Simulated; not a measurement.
Reactions of GaH4NS2, SMILES `[NH2][Ga]([SH])[SH]`.

Program: an electronic-structure code. Geometries: PBE0-D4/def2-TZVP. ΔE: electronic, gas phase. CCSD(T)/CBS is the MP2 limit (def2-TZVPP, def2-QZVPP) plus CCSD(T) − MP2 in def2-TZVPP, frozen cores. This one scheme is used for every species. DFT in def2-TZVPP. Elements past krypton have def2 core potentials. For Ga, Sn outer-core shells are correlated without core-valence functions, which leaves a few kJ/mol of doubt a bond. Scalar relativity is left out up to krypton. Each species was taken in one conformer, which may not be the lowest.

```
                                                                                         reaction  CCSD/CBS(def2) (eV)  B2PLYP (eV)  HF/CBS(def2) (eV)  CCSD(T)/CBS(def2) (eV)
`[NH2][Ga]([SH])[SH]` + `C[N](C)[Ga]([OH])[SH]` → `C[N](C)[Ga]([NH2])[SH]` + `[OH][Ga]([SH])[SH]`                 0.05         0.04               0.06                    0.04
                                       `[NH2][Ga]([SH])[SH]` + CH₃OH → `C[O][Ga]([SH])[SH]` + NH₃                -0.16        -0.22              -0.16                   -0.18
                                       `[NH2][Ga]([SH])[SH]` + NH₃ → `[NH2][Ga]([NH2])[SH]` + H₂S                 0.57         0.59               0.56                    0.58
                                       `[NH2][Ga]([SH])[SH]` + CH₄ → `[CH3][Ga]([NH2])[SH]` + H₂S                 0.99         1.03               1.09                    1.00
                                         `[NH2][Ga]([SH])[SH]` + H–F → `[NH2][Ga]([F])[SH]` + H₂S                 0.04        -0.07              -0.19                    0.07
                                               `[NH2][Ga]([SH])[SH]` + H₂ → `[SH][GaH][SH]` + NH₃                 0.14         0.12              -0.01                    0.18
                `[NH2][Ga]([SH])[SH]` + `CO[SiH2][SnH3]` → `C[O][Ga]([SH])[SH]` + `N[SiH2][SnH3]`                 0.29         0.24               0.30                    0.28
                           `[NH2][Ga]([SH])[SH]` + dimethylamine → `C[N](C)[Ga]([NH2])[SH]` + H₂S                 0.57         0.61               0.73                    0.55
```

Largest T1 diagnostic: 0.013, for `C[O][Ga]([SH])[SH]`.

Wall times of runs on species here (2 to 15 atoms): PBE0-D4/def2-TZVPP single point (18 runs), 0.05 to 11 s each on 2 to 4 threads, plus one NVIDIA H100 GPU for 2 of the runs; CCSD(T)/def2-QZVPP single point (8 runs), 0.15 to 87 s each on 2 threads, plus one NVIDIA H100 GPU for 2 of the runs; MP2/def2-QZVPP single point (10 runs), 3.5 to 30 s each on 2 to 4 threads, plus one NVIDIA H100 GPU for 4 of the runs; PBE0-D4/def2-TZVP vibrational analysis (13 runs), 0.15 s to 3.2 min each on 2 to 4 threads, plus one NVIDIA H100 GPU for one of the runs. They ran on various AMD EPYC and Arm Neoverse processors (where recorded). Some hosts and some GPUs were shared with other jobs. The program was a development build.
